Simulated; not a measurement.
Isolated molecules relaxed with PBE0-D4/def2-TZVP; ΔE leaves out vibrations. CCSD(T)/CBS is the MP2 limit (def2-TZVPP, def2-QZVPP) plus CCSD(T) − MP2 in def2-TZVPP, frozen cores. This one scheme is used for every species. Functionals use def2-TZVPP. For Ga outer-core shells are correlated without core-valence functions, which leaves a few kJ/mol of doubt a bond. Scalar relativity is left out up to krypton. Each species was taken in one conformer, which may not be the lowest.

Reaction (formal hydrolysis of a Ga–C bond): `C=[C]([GaH2])[GaH][F]` + H₂O → `[OH][GaH][F]` + `C=[CH][GaH2]`

```csv
level,ΔE (kcal/mol)
r2SCANh-D4,-13.7
r2SCAN,-14.3
```

(1) What does CCSD(T)/CBS give? (Best estimate.)

Largest T1 diagnostic among the species: 0.015.

## Answers

(1) Computed: -11.7 kcal/mol. The listed levels differ from it by -2.0, -2.6 kcal/mol.

At CCSD(T), def2-SVP lies −4.0 kcal/mol from the extrapolated value and def2-TZVPP −1.6 kcal/mol. Leaving LDA and LC-ωPBE aside and taking each functional with its dispersion term where it has one, the values, not all of them listed here, spread over 3.1 kcal/mol, from B2PLYP to revPBE-D4. LDA lies +1.1 kcal/mol from PBE without D4.

CCSD(T)/CBS has its own doubt, a few kJ/mol and more with outer-core shells, so smaller differences from it don't rank the levels.

Wall times of runs on species here (3 to 10 atoms): revPBE-D4/def2-TZVPP single point (4 runs), 0.2 to 3.3 s each on 2 to 4 threads; PBE0-D4/def2-TZVP vibrational analysis (4 runs), 0.8 to 59 s each on 2 to 4 threads, plus one NVIDIA H100 GPU for one of the runs. They ran on AMD EPYC 7R13 or Arm Neoverse V2 (where recorded). Some hosts and some GPUs were shared, and the program was a development build.
